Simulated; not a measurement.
Calculated with an electronic-structure code (gas phase, PBE0-D4/def2-TZVP geometries, no zero-point term in ΔE). CBS: MP2 limit from def2 TZ/QZ plus the TZ coupled-cluster correction, frozen cores. This one scheme is used for every species. Functionals use def2-TZVPP. B3LYP here is the variant with VWN-RPA as its local correlation; programs differ in this. HSE06 is defined as in plane-wave codes. One conformer a species, not always the lowest.

`COB(F)OC` + NH₃ → `COB(N)OC` + H–F  (ligand exchange at a B–F bond)

| level | ΔE (kJ/mol) | difference from CCSD(T)/CBS |
| --- | --- | --- |
| LDA (SPW92) | 43.5 | -4.8 |
| PBE-D4 | 48.9 | 0.6 |
| revPBE-D4 | 45.5 | -2.8 |
| BLYP-D4 | 53.9 | 5.6 |
| B97M-V | 61.3 | 13.0 |
| PBE0-D4 | 48.4 | 0.1 |
| B3LYP-D4 | 53.7 | 5.4 |
| r2SCANh-D4 | 54.4 | 6.1 |
| r2SCAN0-D4 | 53.3 | 5.0 |
| HSE06-D4 | 48.5 | 0.2 |
| BHLYP-D4 | 55.8 | 7.5 |
| CAM-B3LYP-D4 | 55.0 | 6.7 |
| ωB97X-V | 53.7 | 5.4 |
| ωB97M-V | 53.0 | 4.7 |
| PBE-QIDH | 49.7 | 1.4 |
| PBE | 52.8 | 4.5 |
| BLYP | 61.9 | 13.6 |
| r2SCAN | 56.4 | 8.1 |
| PBE0 | 51.7 | 3.4 |
| r2SCANh | 55.6 | 7.3 |
| r2SCAN0 | 54.5 | 6.2 |
| HSE06 | 51.6 | 3.3 |
| BHLYP | 60.1 | 11.8 |
| CAM-B3LYP | 58.4 | 10.1 |
| RPA@PBE/def2-TZVPP | 53.9 | 5.6 |
| HF/def2-SVP | 69.3 | 21.0 |
| MP2/def2-SVP | 60.2 | 11.9 |
| CCSD/def2-SVP | 62.9 | 14.6 |
| CCSD(T)/def2-SVP | 62.5 | 14.2 |
| HF/def2-TZVPP | 67.7 | 19.4 |
| MP2/def2-TZVPP | 47.3 | -1.0 |
| SCS-MP2/def2-TZVPP | 52.4 | 4.1 |
| CCSD/def2-TZVPP | 53.5 | 5.2 |
| CCSD(T)/def2-TZVPP | 51.8 | 3.5 |
| HF/def2-QZVPP | 67.9 | 19.6 |
| MP2/def2-QZVPP | 45.4 | -2.9 |
| SCS-MP2/def2-QZVPP | 50.5 | 2.2 |
| HF/CBS(def2) | 67.9 | 19.6 |
| MP2/CBS(def2) | 43.8 | -4.5 |
| CCSD/CBS(def2) | 50.0 | 1.7 |
| CCSD(T)/CBS | 48.3 | 0 |

Largest T1 diagnostic among the species: 0.012.

In def2-TZVPP, CCSD(T) changes the Hartree–Fock value by −15.9 kJ/mol (the triples alone add −1.7 kJ/mol) and MP2 changes it by −20.4 kJ/mol. At CCSD(T), def2-SVP lies +14.2 kJ/mol from the extrapolated value and def2-TZVPP +3.5 kJ/mol.

CCSD(T)/CBS has its own doubt, a few kJ/mol and more with outer-core shells, so smaller differences from it don't rank the levels.

Wall-clock times of runs on species here (2 to 14 atoms): revPBE-D4/def2-TZVPP single point (4 runs), 0.15 to 2.2 s each on 2 to 8 threads; PBE-D4/def2-TZVPP single point (4 runs), 0.2 to 2.8 s each on 2 to 8 threads; r2SCAN0-D4/def2-TZVPP single point (4 runs), 0.45 to 3.9 s each on 2 to 8 threads; B97M-V/def2-TZVPP single point (4 runs), 0.45 to 7 s each on 2 to 8 threads; CCSD(T)/def2-QZVPP single point (2 runs), 0.75 to 10 s each on 2 threads; CCSD(T)/def2-TZVPP single point (4 runs), 0.25 s to 4.2 min each on 2 to 8 threads. They ran on AMD EPYC 7R13 or Arm Neoverse V1 (where recorded). Some hosts were shared, and the program was a development build.
